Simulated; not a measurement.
C₃₅H₃₆⁻, a nanocrystal cut from cubic diamond, relaxed as a doublet with UKS PBE-D4/def2-SVP, starting from the PBE-D4/def2-SVP geometry of the neutral singlet. Force threshold 0.03 eV/Å.

Single mean-field runs in def2-SVP are fitted with def2-universal-jkfit. The highest occupied level of the relaxed charge -1 doublet lies above zero (up to 2.89 eV). By energy differences it is unbound by 1.42 eV (each at its own geometry, against the charge 0 singlet, at PBE-D4/def2-SVP) and held by the finite basis.

Start:

```xyz
71

C    -1.650    0.320    1.881
C    -2.472    0.171   -0.476
C    -2.554    2.382    0.740
C    -0.081    2.209    1.216
C    -0.902    2.061   -1.142
C    -1.567   -1.863    0.663
C    -0.728   -1.724    3.039
C     0.839    0.139    2.375
C     0.923   -2.043    1.157
C    -2.385   -2.024   -1.719
C    -0.817   -0.160   -2.381
C     0.087   -2.194   -1.242
C     0.000    0.000    0.000
C     1.545    1.883   -0.657
C     2.465   -0.186    0.503
C     1.630   -0.337   -1.896
C     2.385    2.024    1.719
C     0.728    1.724   -3.039
C     2.554   -2.382   -0.740
C    -2.692    0.861    0.884
C    -1.772   -1.208    2.042
C    -2.607   -1.359   -0.355
C    -0.226    0.677    1.389
C    -1.064    0.526   -1.015
C    -1.148    2.720    0.229
C     1.341    2.540    0.722
C     0.505    2.389   -1.676
C    -0.141   -1.549    0.147
C     0.678   -1.385    2.528
C     2.246    0.503    1.863
C     2.331   -1.717    0.624
C    -0.980   -1.685   -2.230
C     0.589    0.204   -2.895
C     1.509   -1.865   -1.736
C     1.432    0.345   -0.520
H    -1.806    0.805    2.872
H    -3.226    0.549   -1.205
H    -2.733    2.876    1.719
H    -3.320    2.770    0.035
H    -0.243    2.687    2.210
H    -1.664    2.431   -1.867
H    -1.662   -2.969    0.766
H    -0.892   -1.264    4.038
H    -0.833   -2.823    3.167
H     0.673    0.626    3.364
H     0.817   -3.148    1.258
H    -3.150   -1.672   -2.445
H    -2.504   -3.125   -1.630
H    -1.579    0.219   -3.102
H    -0.015   -3.299   -1.131
H     2.568    2.124   -1.028
H     3.485    0.063    0.126
H     2.652   -0.088   -2.263
H     2.246    2.515    2.706
H     3.408    2.282    1.369
H    -0.012    2.107   -3.776
H     1.737    1.980   -3.429
H     2.476   -3.486   -0.643
H     3.578   -2.159   -1.110
H    -3.710    0.607    1.254
H    -2.795   -1.450    2.406
H    -3.626   -1.600    0.022
H    -1.040    3.823    0.122
H     1.435    3.643    0.612
H     0.605    3.493   -1.772
H     1.442   -1.757    3.247
H     3.002    0.121    2.585
H     3.086   -2.087    1.353
H    -0.811   -2.164   -3.220
H     0.749   -0.286   -3.881
H     1.664   -2.343   -2.729
```

Question: Estimate the energy that the relaxation releases and the steps that it takes.

Answer: 0.03 eV, in 4 steps; 49 s on 2 threads of AMD EPYC 7R13 on a shared host and a share (18 GiB) of an NVIDIA H100 80GB HBM3. No frequencies were taken in this run, so the end may be a saddle point.

Question: Does the start keep its bonding and symmetry?

Answer: By distances, no bond broke or formed. The bond that changes most is C34–H71, from 1.11 to 1.12 Å (atoms count from 1). Point group Td at the start, Td at the end, both within 0.05 Å.

Question: Predict the relaxed structure.

Answer: 
Cartesian coordinates in Å:
```
C -1.649 0.319 1.879
C -2.469 0.171 -0.475
C -2.550 2.378 0.739
C -0.081 2.207 1.214
C -0.901 2.059 -1.141
C -1.566 -1.861 0.662
C -0.727 -1.722 3.035
C 0.839 0.139 2.373
C 0.922 -2.041 1.156
C -2.382 -2.021 -1.716
C -0.816 -0.160 -2.379
C 0.087 -2.192 -1.241
C 0.000 0.000 0.000
C 1.543 1.882 -0.656
C 2.463 -0.186 0.503
C 1.628 -0.337 -1.895
C 2.382 2.021 1.716
C 0.727 1.722 -3.035
C 2.550 -2.378 -0.739
C -2.689 0.859 0.883
C -1.770 -1.206 2.039
C -2.604 -1.357 -0.354
C -0.226 0.677 1.389
C -1.064 0.526 -1.015
C -1.146 2.717 0.228
C 1.338 2.537 0.721
C 0.505 2.386 -1.673
C -0.141 -1.548 0.147
C 0.678 -1.383 2.525
C 2.243 0.502 1.861
C 2.328 -1.714 0.624
C -0.978 -1.682 -2.227
C 0.588 0.203 -2.891
C 1.507 -1.862 -1.735
C 1.431 0.345 -0.520
H -1.803 0.809 2.876
H -3.226 0.552 -1.210
H -2.727 2.872 1.722
H -3.317 2.765 0.028
H -0.245 2.685 2.216
H -1.668 2.428 -1.871
H -1.658 -2.974 0.765
H -0.891 -1.256 4.035
H -0.831 -2.825 3.159
H 0.669 0.630 3.367
H 0.814 -3.153 1.255
H -3.148 -1.664 -2.444
H -2.498 -3.126 -1.625
H -1.584 0.223 -3.101
H -0.016 -3.303 -1.127
H 2.573 2.121 -1.030
H 3.487 0.066 0.121
H 2.657 -0.084 -2.260
H 2.239 2.512 2.707
H 3.407 2.278 1.362
H -0.018 2.104 -3.771
H 1.740 1.977 -3.423
H 2.468 -3.486 -0.640
H 3.576 -2.151 -1.110
H -3.713 0.600 1.256
H -2.802 -1.448 2.403
H -3.629 -1.598 0.029
H -1.033 3.827 0.119
H 1.431 3.648 0.608
H 0.604 3.499 -1.767
H 1.450 -1.757 3.246
H 3.003 0.114 2.588
H 3.087 -2.085 1.361
H -0.804 -2.164 -3.224
H 0.749 -0.294 -3.883
H 1.660 -2.342 -2.736
```
Bond lengths: 52 × C–C 1.53 to 1.56 Å; 36 × C–H 1.12 Å.
